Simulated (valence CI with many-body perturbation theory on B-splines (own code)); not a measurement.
**At⁷⁰⁺: electric-dipole lines**

Computed by configuration interaction combined with many-body perturbation theory (CI+MBPT): five valence electrons over a frozen Dirac-Fock core [Ne], radial functions for each j: 11 s, 11 p, 10 d, 8 f, 5 g, 2 h, with the one-electron correlation potential Σ1, the two-electron term Σ2, the three-electron term Σ3, Breit, model QED; selected CI, second order for the rest, scaled by the run's own slope (own B-spline code, finite nucleus).

No measured spectrum was set against this ion. As an estimate, large intervals hold to a few tenths of a per cent, small ones and those within an open d or f shell to about a per cent. Among the levels kept, up to 3200 cm⁻¹ of a level comes from second order outside the variational space, and about a tenth of that is noise between levels of different J, which matters for small intervals.

Lines 1 to 50 of 573 in falling wavelength, among levels below 17940 × 10³ cm⁻¹, chosen from the strongest by gf and those to the six lowest levels. Wavelengths and rates use the calculated energies. Electric multipoles are in the length gauge, E1 and E2 with the static RPA response of the core. Weak lines are less certain than strong ones. Lines between different terms over intervals too small for the method are left out, as are lines whose strength nearly cancels. The highest levels of a list are the least certain.

Levels are named by their leading jj configuration (3d3/2^4 stands for four electrons in 3d with j = 3/2), which in mixed levels can hold well under half, so a name can repeat and another be missing. Letters in brackets count levels of one name in rising energy.

```
λ vac (nm)                               Upper                               Lower   A (s⁻¹)  S (a.u.) with core polarisation  S without
     7.643      (3s 3p1/2 3p3/2 3d3/2^2) J=9/2          (3s^2 3p3/2 3d3/2^2) J=7/2  9.66e+09                         2.13e-02   2.16e-02
     6.836      (3s 3p1/2^2 3p3/2 3d3/2) J=7/2  (3s^2 3p1/2 3p3/2 3d3/2) J=5/2 [b]  1.26e+10                         1.58e-02   1.61e-02
     6.835      (3s 3p1/2^2 3d3/2 3d5/2) J=9/2  (3s^2 3p1/2 3d3/2 3d5/2) J=7/2 [b]  1.88e+10                         2.97e-02   3.01e-02
     6.512      (3s 3p1/2 3p3/2^2 3d3/2) J=9/2          (3s^2 3p3/2^2 3d3/2) J=7/2  1.80e+10                         2.46e-02   2.49e-02
     6.493  (3s 3p1/2 3p3/2 3d3/2^2) J=5/2 [c]          (3s^2 3p3/2 3d3/2^2) J=5/2  1.40e+10                         1.13e-02   1.15e-02
     6.309       (3p1/2^2 3p3/2^2 3d3/2) J=7/2  (3s 3p1/2 3p3/2^2 3d3/2) J=5/2 [e]  1.46e+10                         1.45e-02   1.47e-02
     6.236  (3s 3p1/2 3p3/2 3d3/2^2) J=7/2 [b]          (3s^2 3p3/2 3d3/2^2) J=7/2  2.08e+10                         1.99e-02   2.02e-02
     6.088      (3s 3p1/2^2 3p3/2 3d5/2) J=9/2      (3s^2 3p1/2 3p3/2 3d5/2) J=9/2  1.72e+10                         1.91e-02   1.94e-02
     6.020          (3s 3p1/2^2 3p3/2^2) J=5/2          (3s^2 3p1/2 3p3/2^2) J=5/2  1.53e+10                         9.91e-03   1.00e-02
     6.007  (3s 3p1/2^2 3p3/2 3d5/2) J=7/2 [a]  (3s^2 3p1/2 3p3/2 3d5/2) J=5/2 [b]  1.67e+10                         1.43e-02   1.45e-02
     5.910     (3s 3p1/2 3p3/2^2 3d5/2) J=11/2          (3s^2 3p3/2^2 3d5/2) J=9/2  3.13e+10                         3.83e-02   3.88e-02
     5.808  (3s 3p1/2 3p3/2^2 3d5/2) J=9/2 [b]          (3s^2 3p3/2^2 3d5/2) J=7/2  3.05e+10                         2.95e-02   2.99e-02
     5.799          (3s 3p1/2^2 3d5/2^2) J=9/2          (3s^2 3p1/2 3d5/2^2) J=9/2  2.69e+10                         2.59e-02   2.62e-02
     5.780  (3s 3p1/2 3p3/2^2 3d5/2) J=7/2 [e]      (3s^2 3p3/2^2 3d5/2) J=5/2 [b]  3.25e+10                         2.48e-02   2.51e-02
     5.726  (3s 3p1/2^2 3d3/2 3d5/2) J=7/2 [a]  (3s^2 3p1/2 3d3/2 3d5/2) J=5/2 [a]  1.38e+10                         1.02e-02   1.04e-02
     5.717          (3s 3p1/2^2 3d5/2^2) J=9/2          (3s^2 3p1/2 3d5/2^2) J=7/2  5.26e+10                         4.85e-02   4.91e-02
     5.691            (3s 3p1/2 3p3/2^3) J=5/2                (3s^2 3p3/2^3) J=3/2  2.70e+10                         1.47e-02   1.50e-02
     5.686      (3s 3p1/2^2 3p3/2 3d3/2) J=7/2      (3s^2 3p1/2 3p3/2 3d3/2) J=7/2  2.39e+10                         1.73e-02   1.76e-02
     5.671      (3s 3p1/2^2 3p3/2 3d5/2) J=9/2  (3s^2 3p1/2 3p3/2 3d5/2) J=7/2 [a]  3.95e+10                         3.56e-02   3.60e-02
     5.660  (3s 3p1/2^2 3p3/2 3d3/2) J=5/2 [a]  (3s^2 3p1/2 3p3/2 3d3/2) J=5/2 [a]  2.34e+10                         1.26e-02   1.27e-02
     5.654  (3s 3p1/2^2 3p3/2 3d5/2) J=5/2 [a]  (3s^2 3p1/2 3p3/2 3d5/2) J=5/2 [a]  2.50e+10                         1.34e-02   1.36e-02
     5.650          (3s 3p1/2^2 3d5/2^2) J=5/2          (3s^2 3p1/2 3d5/2^2) J=5/2  3.65e+10                         1.95e-02   1.97e-02
     5.649          (3s 3p1/2^2 3p3/2^2) J=5/2          (3s^2 3p1/2 3p3/2^2) J=3/2  2.49e+10                         1.33e-02   1.35e-02
     5.612          (3s 3p1/2^2 3d3/2^2) J=5/2          (3s^2 3p1/2 3d3/2^2) J=5/2  2.83e+10                         1.48e-02   1.50e-02
     5.607  (3s 3p1/2^2 3d3/2 3d5/2) J=5/2 [a]  (3s^2 3p1/2 3d3/2 3d5/2) J=5/2 [a]  2.06e+10                         1.08e-02   1.09e-02
     5.606          (3s 3p1/2^2 3d5/2^2) J=5/2          (3s^2 3p1/2 3d5/2^2) J=3/2  4.44e+10                         2.32e-02   2.35e-02
     5.595  (3s 3p1/2^2 3d3/2 3d5/2) J=7/2 [a]  (3s^2 3p1/2 3d3/2 3d5/2) J=7/2 [a]  3.31e+10                         2.29e-02   2.32e-02
     5.593       (3p1/2^2 3p3/2^2 3d3/2) J=7/2  (3s 3p1/2 3p3/2^2 3d3/2) J=7/2 [c]  1.87e+10                         1.29e-02   1.31e-02
     5.552  (3s 3p1/2^2 3p3/2 3d5/2) J=5/2 [a]  (3s^2 3p1/2 3p3/2 3d5/2) J=3/2 [a]  3.57e+10                         1.81e-02   1.83e-02
     5.519          (3s 3p1/2^2 3p3/2^2) J=1/2          (3s^2 3p1/2 3p3/2^2) J=1/2  5.10e+10                         8.47e-03   8.58e-03
     5.503  (3s 3p1/2 3p3/2^2 3d3/2) J=5/2 [c]          (3s^2 3p3/2^2 3d3/2) J=5/2  1.97e+10                         9.73e-03   9.87e-03
     5.503  (3s 3p1/2^2 3p3/2 3d5/2) J=7/2 [b]  (3s^2 3p1/2 3p3/2 3d5/2) J=5/2 [b]  1.50e+10                         9.90e-03   1.00e-02
     5.497          (3s 3p1/2^2 3d5/2^2) J=1/2          (3s^2 3p1/2 3d5/2^2) J=1/2  8.35e+10                         1.37e-02   1.39e-02
     5.481  (3s 3p1/2^2 3d3/2 3d5/2) J=5/2 [a]  (3s^2 3p1/2 3d3/2 3d5/2) J=7/2 [a]  2.37e+10                         1.16e-02   1.17e-02
     5.464  (3s 3p1/2^2 3p3/2 3d5/2) J=3/2 [b]      (3s^2 3p1/2 3p3/2 3d5/2) J=1/2  3.21e+10                         1.03e-02   1.05e-02
     5.462      (3s 3p1/2^2 3d3/2 3d5/2) J=9/2      (3s^2 3p1/2 3d3/2 3d5/2) J=9/2  3.31e+10                         2.66e-02   2.70e-02
     5.450       (3p1/2^2 3p3/2^2 3d3/2) J=5/2  (3s 3p1/2 3p3/2^2 3d3/2) J=5/2 [c]  2.01e+10                         9.64e-03   9.77e-03
     5.412  (3s 3p1/2 3p3/2^2 3d3/2) J=7/2 [c]          (3s^2 3p3/2^2 3d3/2) J=7/2  3.48e+10                         2.18e-02   2.21e-02
     5.401  (3s 3p1/2 3p3/2^2 3d5/2) J=7/2 [d]      (3s^2 3p3/2^2 3d5/2) J=5/2 [a]  3.08e+10                         1.92e-02   1.94e-02
     5.369  (3s 3p1/2^2 3p3/2 3d5/2) J=3/2 [b]  (3s^2 3p1/2 3p3/2 3d5/2) J=3/2 [b]  4.13e+10                         1.26e-02   1.28e-02
     5.343  (3s 3p1/2^2 3p3/2 3d5/2) J=3/2 [a]  (3s^2 3p1/2 3p3/2 3d5/2) J=5/2 [a]  4.35e+10                         1.31e-02   1.33e-02
     5.322  (3s 3p1/2^2 3d3/2 3d5/2) J=7/2 [a]  (3s 3p1/2^2 3p3/2 3d5/2) J=5/2 [b]  1.88e+10                         1.12e-02   1.13e-02
     5.304          (3s 3p1/2^2 3d5/2^2) J=3/2          (3s^2 3p1/2 3d5/2^2) J=5/2  6.61e+10                         1.95e-02   1.97e-02
     5.234  (3s 3p1/2^2 3d3/2 3d5/2) J=7/2 [b]      (3s^2 3p1/2 3d3/2 3d5/2) J=9/2  6.00e+10                         3.40e-02   3.44e-02
     5.232  (3s 3p1/2 3p3/2^2 3d5/2) J=5/2 [e]      (3s^2 3p3/2^2 3d5/2) J=5/2 [a]  2.13e+10                         9.02e-03   9.14e-03
     5.216          (3s 3p1/2^2 3d5/2^2) J=7/2          (3s^2 3p1/2 3d5/2^2) J=9/2  6.39e+10                         3.58e-02   3.63e-02
     5.204  (3s 3p1/2^2 3p3/2 3d5/2) J=5/2 [b]  (3s^2 3p1/2 3p3/2 3d5/2) J=7/2 [b]  4.98e+10                         2.08e-02   2.11e-02
     5.204  (3s 3p1/2 3p3/2^2 3d5/2) J=5/2 [f]      (3s^2 3p3/2^2 3d5/2) J=5/2 [b]  3.24e+10                         1.35e-02   1.37e-02
     5.204          (3s 3p1/2^2 3p3/2^2) J=3/2          (3s^2 3p1/2 3p3/2^2) J=5/2  4.36e+10                         1.21e-02   1.23e-02
     5.197  (3s 3p1/2 3p3/2^2 3d5/2) J=3/2 [e]      (3s^2 3p3/2^2 3d5/2) J=5/2 [b]  4.21e+10                         1.17e-02   1.18e-02
```

The calculation behind this took 2.6 min (wall time) on one thread of Arm Neoverse V1. The host was shared with other jobs, which can slow a run.
